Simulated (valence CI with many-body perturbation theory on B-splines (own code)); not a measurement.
# Fl⁸²⁺: electric-dipole lines

Calculated by configuration interaction combined with many-body perturbation theory (CI+MBPT): four valence electrons over a frozen Dirac-Fock core [Ar] 3d10, a basis of 11 s, 11 p, 9 d, 7 f, 5 g, 2 h, 1 i functions for each j, with the one-electron correlation potential Σ1 (screened to all orders), the two-electron term Σ2, the three-electron term Σ3, Breit, model QED; selected single and double excitations, second order for the rest (own B-spline code, finite nucleus).

The last digits are not significant, and no measured levels were compared; by estimate large intervals hold to a few tenths of a per cent, small ones and those within an open d or f shell to about a per cent. The start configuration was taken from a lighter ion of the sequence.

Lines 51 to 100 of 257 in falling wavelength, among levels below 216.91 Ry, chosen from the strongest by gf and those to the six lowest levels. Wavelengths and rates use the calculated energies. Electric multipoles are in the length gauge, E1 and E2 with the static RPA response of the core. Weak lines are less certain than strong ones. Lines between different terms over intervals too small for the method are left out, as are lines whose strength nearly cancels. The highest levels of a list are the least certain.

Levels are named by their leading jj configuration (3d3/2^4 stands for four electrons in 3d with j = 3/2), which in mixed levels can hold well under half, so a name can repeat and another be missing. Letters in brackets count levels of one name in rising energy.

```csv
λ vac (Å),Upper,Lower,A (s⁻¹),log gf,Branch %
43.00,(4s 4p1/2^2 4d3/2) J=2,(4s 4p1/2^2 4p3/2) J=1,1.68e+10,-1.63,7.6
42.71,(4s 4p1/2 4p3/2 4d3/2) J=2 [b],(4s 4p1/2 4p3/2^2) J=2 [b],7.23e+10,-1.00,0.2
42.20,(4p1/2^2 4p3/2 4d3/2) J=2,(4p1/2^2 4p3/2^2) J=2,8.07e+10,-0.97,0.6
41.91,(4s^2 4p1/2 4d3/2) J=2,(4s^2 4p1/2 4p3/2) J=2,7.09e+10,-1.03,94.0
40.96,(4s^2 4p1/2 4d3/2) J=2,(4s^2 4p1/2 4p3/2) J=1,4.57e+09,-2.24,6.0
40.64,(4s 4p1/2^2 4d3/2) J=1,(4s 4p1/2^2 4p3/2) J=2,2.23e+10,-1.78,10.9
39.61,(4s 4p1/2^2 4d3/2) J=2,(4s 4p1/2^2 4p3/2) J=2,8.09e+10,-1.02,36.8
38.02,(4s^2 4p3/2 4f5/2) J=4,(4s^2 4p3/2 4d5/2) J=4,4.86e+10,-1.02,0.2
36.60,(4s^2 4p1/2 4d3/2) J=1,(4s^2 4p1/2 4p3/2) J=1,5.32e+10,-1.49,0.1
32.76,(4s 4p1/2^2 4f7/2) J=3,(4s 4p1/2^2 4d5/2) J=2,7.31e+11,-0.08,78.9
32.44,(4s^2 4p1/2 4f7/2) J=4,(4s^2 4p1/2 4d5/2) J=3,7.42e+11,0.02,99.8
32.30,(4s^2 4p1/2 4f7/2) J=3,(4s^2 4p1/2 4d5/2) J=2,8.63e+11,-0.02,92.4
32.16,(4s 4p1/2^2 4f7/2) J=4,(4s 4p1/2^2 4d5/2) J=3,6.75e+11,-0.03,82.7
29.67,(4s 4p1/2^2 4d5/2) J=3,(4s^2 4p1/2 4d3/2) J=2,7.72e+08,-3.15,0.0
28.66,(4s 4p1/2^2 4d5/2) J=2,(4s^2 4p1/2 4d3/2) J=2,1.91e+09,-2.93,0.1
26.09,(4s 4p1/2 4p3/2 4d5/2) J=1 [a],(4s 4p1/2 4p3/2^2) J=1 [b],3.97e+11,-0.91,12.0
25.69,(4s 4p1/2 4p3/2 4d5/2) J=2 [b],(4s 4p1/2 4p3/2^2) J=2 [b],9.02e+11,-0.35,9.5
25.65,(4s 4p1/2 4p3/2 4d5/2) J=2 [b],(4s 4p1/2 4p3/2^2) J=1 [a],2.58e+11,-0.90,2.7
25.36,(4s^2 4p3/2 4f5/2) J=3,(4s^2 4p3/2 4d3/2) J=3,6.85e+11,-0.33,2.6
25.29,(4s 4p1/2 4p3/2 4d5/2) J=1 [b],(4s 4p1/2 4p3/2^2) J=1 [b],4.86e+11,-0.85,2.8
25.13,(4s 4p1/2 4p3/2 4d5/2) J=1 [b],(4s 4p1/2 4p3/2^2) J=2 [b],3.83e+11,-0.96,2.2
25.12,(4s 4p1/2 4p3/2 4d5/2) J=3 [a],(4s 4p1/2 4p3/2^2) J=3,1.43e+11,-1.02,3.7
25.05,(4s 4p1/2 4p3/2 4d5/2) J=1 [a],(4s 4p1/2 4p3/2^2) J=0,8.82e+11,-0.60,26.7
25.03,(4s 4p1/2^2 4d5/2) J=2,(4s 4p1/2^2 4p3/2) J=1,2.04e+12,-0.02,79.9
24.93,(4s^2 4p1/2 4f5/2) J=2,(4s^2 4p1/2 4d3/2) J=1,1.34e+12,-0.20,77.5
24.92,(4s^2 4p3/2 4d5/2) J=2,(4s^2 4p3/2^2) J=2,1.72e+12,-0.10,94.1
24.77,(4s^2 4p1/2 4d5/2) J=2,(4s^2 4p1/2 4p3/2) J=2,3.21e+11,-0.83,11.6
24.74,(4s 4p1/2 4p3/2 4d5/2) J=3 [b],(4s 4p1/2 4p3/2^2) J=3,1.64e+12,0.02,19.4
24.73,(4s 4p1/2 4p3/2 4d5/2) J=2 [a],(4s 4p1/2 4p3/2^2) J=2 [a],1.66e+12,-0.12,22.7
24.73,(4s^2 4p3/2 4f5/2) J=2,(4s^2 4p3/2 4d3/2) J=2,1.38e+12,-0.20,4.8
24.71,(4s 4p1/2 4p3/2 4d5/2) J=1 [c],(4s 4p1/2 4p3/2^2) J=1 [b],6.11e+11,-0.78,4.0
24.70,(4s 4p1/2 4p3/2 4d5/2) J=0,(4s 4p1/2 4p3/2^2) J=1 [b],2.42e+12,-0.65,42.8
24.64,(4s^2 4p1/2 4d5/2) J=3,(4s^2 4p1/2 4p3/2) J=2,2.35e+12,0.17,100.0
24.60,(4s 4p1/2 4p3/2 4d5/2) J=2 [c],(4s 4p1/2 4p3/2^2) J=1 [b],5.36e+11,-0.61,1.8
24.54,(4s 4p1/2^2 4d5/2) J=3,(4s 4p1/2^2 4p3/2) J=2,2.24e+12,0.15,95.5
24.52,(4s 4p1/2 4p3/2 4d5/2) J=1 [c],(4s 4p1/2 4p3/2^2) J=1 [a],2.08e+12,-0.25,13.8
24.51,(4s 4p1/2 4p3/2 4d5/2) J=4 [b],(4s 4p1/2 4p3/2^2) J=3,1.31e+12,0.03,17.3
24.44,(4s 4p1/2 4p3/2 4d5/2) J=2 [c],(4s 4p1/2 4p3/2^2) J=2 [b],4.71e+11,-0.68,1.6
24.44,(4s^2 4p3/2 4d5/2) J=1,(4s^2 4p3/2^2) J=0,2.66e+12,-0.15,84.0
24.43,(4s^2 4p1/2 4d5/2) J=2,(4s^2 4p1/2 4p3/2) J=1,2.45e+12,0.04,88.4
24.41,(4s 4p1/2 4p3/2 4d5/2) J=2 [c],(4s 4p1/2 4p3/2^2) J=1 [a],1.47e+12,-0.18,5.0
24.41,(4s 4p1/2 4p3/2 4d5/2) J=2 [b],(4s 4p1/2 4p3/2^2) J=3,4.82e+11,-0.67,5.1
24.37,(4s 4p1/2 4p3/2 4d5/2) J=2 [d],(4s 4p1/2 4p3/2^2) J=1 [b],2.66e+12,0.07,7.3
24.36,(4s 4p1/2 4p3/2 4d5/2) J=3 [d],(4s 4p1/2 4p3/2^2) J=2 [b],3.79e+12,0.37,12.8
24.30,(4s 4p1/2 4p3/2 4d5/2) J=1 [b],(4s 4p1/2 4p3/2^2) J=0,1.48e+12,-0.41,8.6
24.25,(4s 4p1/2 4p3/2 4d5/2) J=3 [a],(4s 4p1/2 4p3/2^2) J=2 [a],2.89e+12,0.25,74.8
24.22,(4s 4p1/2 4p3/2 4d5/2) J=2 [d],(4s 4p1/2 4p3/2^2) J=2 [b],4.33e+11,-0.72,1.2
24.19,(4s 4p1/2 4p3/2 4d5/2) J=2 [d],(4s 4p1/2 4p3/2^2) J=1 [a],1.29e+12,-0.25,3.5
24.15,(4s 4p1/2^2 4f5/2) J=2,(4s 4p1/2^2 4d3/2) J=2,2.30e+11,-1.00,10.8
23.99,(4s 4p1/2^2 4f5/2) J=3,(4s 4p1/2^2 4d3/2) J=2,1.68e+12,0.01,91.2
```

Cost: the run behind this needed 3.8 min on one thread of Arm Neoverse V1. The host was shared, so the time is rough.
